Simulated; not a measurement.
`[AlH2][SiH2]CS[SiH3]` + H₂S → `[AlH2][SiH2]S` + `CS[SiH3]`  (ligand exchange at the Si–C bond)

Gas-phase electronic energies from the program, PBE0-D4/def2-TZVP geometries. CCSD(T)/CBS adds triple-zeta CCSD(T) − MP2 to the extrapolated MP2 energy (def2 sets, frozen cores). This one scheme is used for every species. Functionals use def2-TZVPP. One conformer a species, not always the lowest. Close contacts that the SMILES don't draw, and that count in the energies: S···Al 2.52 Å in `[AlH2][SiH2]CS[SiH3]`.

| level | ΔE (kcal/mol) | difference from CCSD(T)/CBS |
| --- | --- | --- |
| PBE0-D4 | -4.3 | 0.8 |
| ωB97X-V | -5.7 | -0.6 |
| B2PLYP | -7.8 | -2.7 |
| PBE | -6.3 | -1.2 |
| r2SCAN | -5.7 | -0.6 |
| SCS-MP2/def2-TZVPP | -6.0 | -0.9 |
| CCSD/def2-TZVPP | -6.2 | -1.1 |
| CCSD(T)/def2-TZVPP | -4.7 | 0.4 |
| HF/def2-QZVPP | -13.7 | -8.6 |
| CCSD/CBS(def2) | -6.6 | -1.5 |
| CCSD(T)/CBS | -5.1 | 0 |

Largest T1 diagnostic among the species: 0.012.

In def2-TZVPP, CCSD(T) changes the Hartree–Fock value by +9.0 kcal/mol (the triples alone add +1.5 kcal/mol) and MP2 changes it by +9.3 kcal/mol. The D4 term adds +4.0 kcal/mol with B3LYP and +2.2 kcal/mol with PBE0; it sums over pairs of atoms, weighted by their polarisabilities, and B3LYP, whose exchange is more repulsive, gets the larger term.

B3LYP here is the variant with VWN-RPA as its local correlation; programs differ in this.

CCSD(T)/CBS has its own doubt, a few kJ/mol and more with outer-core shells, so smaller differences from it don't rank the levels.

Wall times of runs on species here (3 to 14 atoms): PBE0-D4/def2-TZVPP single point (4 runs), 0.25 to 7.5 s each on 2 to 4 threads; CCSD(T)/def2-QZVPP single point, 8 s on 2 threads; PBE0-D4/def2-TZVP relaxation (4 runs), 0.6 to 63 s each on 2 to 4 threads; PBE0-D4/def2-TZVP vibrational analysis (3 runs), 2.9 to 91 s each on 2 to 4 threads. They ran on Arm Neoverse V1 or Arm Neoverse V2 (where recorded). Some hosts were shared, and the program was a development build.
